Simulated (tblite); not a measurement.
Method: GFN2-xTB as coded in tblite; computed harmonic values from a numerical Hessian at the method's own geometry, unscaled. Against measured fundamentals such values can be off by several per cent, at times by over 20. Modes of hydrogen on phosphorus and silicon can be 10 to 20 % off. One conformer each. Open shells enter through the occupations alone, without spin polarisation, and single modes of such species can be off by tens of per cent. Thermal functions are those of the rigid rotor and harmonic oscillator, without mixing of conformers.

Problem. Order these by their ideal-gas entropy at 200 K and 1 bar, highest first (cal/(mol K)).
A. `F[CH]C[C@@H]1C=N1` [radical]
B. `C#Cc1nccn1[SiH2][PH]` [radical]
C. `C=C[P-]C(C)(C)C`
D. `Cl[C@]1(C[SiH3])[C@H]([CH2])[C@H]1O` [radical]
E. `[CH2][C@@H](O[SiH3])[C@H](Cl)C=C` [radical]
F. `F[CH]c1cnsn1` [radical]

Solution. E (93.5), B (90.9), D (88.9), C (81.2), A (74.5), F (71.9).

| SMILES | atoms | mass (u) | symmetry number | modes under 300 cm⁻¹ | ZPE (kcal/mol) | S translation (cal/(mol K)) | S rotation | S vibration | S spin | S | Cp |
| --- | --- | --- | --- | --- | --- | --- | --- | --- | --- | --- | --- |
| [CH2][C@@H](O[SiH3])[C@H](Cl)C=C | 18 | 149.02 | 1 | 9 | 80.4 | 38.9 | 28.7 | 24.5 | 1.4 | 93.5 | 32.2 |
| C#Cc1nccn1[SiH2][PH] | 15 | 153.00 | 1 | 7 | 57.8 | 39.0 | 28.9 | 21.5 | 1.4 | 90.9 | 29.8 |
| [CH2][C@@H]1[C@@H](O)[C@@]1(Cl)C[SiH3] | 18 | 149.02 | 1 | 9 | 80.8 | 38.9 | 28.4 | 20.1 | 1.4 | 88.9 | 31.9 |
| C=C[P-]C(C)(C)C | 19 | 115.07 | 1 | 8 | 100.5 | 38.2 | 27.2 | 15.9 | 0.0 | 81.2 | 28.5 |
| F[CH]C[C@@H]1C=N1 | 11 | 86.04 | 1 | 3 | 49.3 | 37.3 | 25.3 | 10.5 | 1.4 | 74.5 | 18.4 |
| F[CH]c1cnsn1 | 9 | 116.99 | 1 | 3 | 30.8 | 38.2 | 26.4 | 5.9 | 1.4 | 71.9 | 17.3 |

Entropies and Cp are for 200 K and 1 bar.

Time and hardware: 6 timed runs behind this (GFN2-xTB harmonic vibrations; inputs of 9 to 19 atoms) took 0.19 to 0.77 s of wall time each (median 0.59 s), on one thread of Arm Neoverse V1 or Arm Neoverse V2. The hosts were shared, so the times are rough.
